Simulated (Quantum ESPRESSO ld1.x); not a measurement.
Fr IV, 84 electrons, occupied as [Hg] 6p4.

Method: scalar-relativistic Kohn-Sham, exchange-only LDA, spin-polarised, spherical densities, point nucleus; open shells are filled with parallel spins first; computed with ld1.x of Quantum ESPRESSO 7.5.

Energy parts (eV):
part                  energy
total              -659466.3
kinetic             759919.1
electron-nucleus  -1655536.3
Hartree             247184.4
exchange            -11033.5

Orbitals (lengths in bohr, moments of r in powers of bohr; r(90%) holds 90 % of the orbital's charge):
orbital,occ.,eigenvalue (eV),<r^4>,r(90%),<1/r>,<r^2>
1s up,1,-101368.246,2.621e-07,0.0273,111.5,0.0003054
1s down,1,-101368.182,2.621e-07,0.0273,111.5,0.0003054
2s up,1,-18566.270,0.00003688,0.0970,26.23,0.004599
2s down,1,-18566.238,0.00003688,0.0970,26.23,0.004599
2p up,3,-15697.290,0.00003197,0.0935,22.50,0.004007
2p down,3,-15697.243,0.00003197,0.0935,22.50,0.004007
3s up,1,-4598.949,0.001311,0.236,9.701,0.02950
3s down,1,-4598.909,0.001311,0.236,9.701,0.02950
3p up,3,-3790.874,0.001509,0.245,8.635,0.03105
3p down,3,-3790.830,0.001509,0.245,8.635,0.03105
3d up,5,-3029.766,0.001159,0.230,8.063,0.02576
3d down,5,-3029.725,0.001159,0.230,8.063,0.02576
4s up,1,-1131.588,0.02751,0.501,4.210,0.1385
4s down,1,-1131.523,0.02751,0.501,4.210,0.1385
4p up,3,-867.179,0.03752,0.543,3.746,0.1600
4p down,3,-867.109,0.03751,0.543,3.746,0.1600
4d up,5,-581.225,0.04851,0.581,3.379,0.1767
4d down,5,-581.148,0.04850,0.581,3.379,0.1767
4f up,7,-270.585,0.06431,0.622,3.019,0.1865
4f down,7,-270.504,0.06426,0.622,3.019,0.1864
5s up,1,-248.121,0.5578,1.06,1.846,0.6277
5s down,1,-247.942,0.5568,1.06,1.846,0.6273
5p up,3,-169.751,0.9440,1.21,1.591,0.8070
5p down,3,-169.540,0.9383,1.21,1.592,0.8053
5d up,5,-83.870,2.316,1.52,1.273,1.219
5d down,5,-83.453,2.258,1.51,1.278,1.206
6s up,1,-54.161,15.30,2.43,0.7586,3.273
6s down,1,-52.571,15.05,2.42,0.7654,3.238
6p up,3,-36.476,33.94,2.98,0.6138,4.839
6p down,1,-34.651,34.72,3.00,0.6148,4.867

The highest occupied level is 6p down at -34.651 eV. Spin moment in Bohr magnetons: 2. The density falls to 0.001 e/bohr^3 at r = 3.78 bohr.

The run behind this took 1.2 s (wall time) on one thread (processor not recorded).
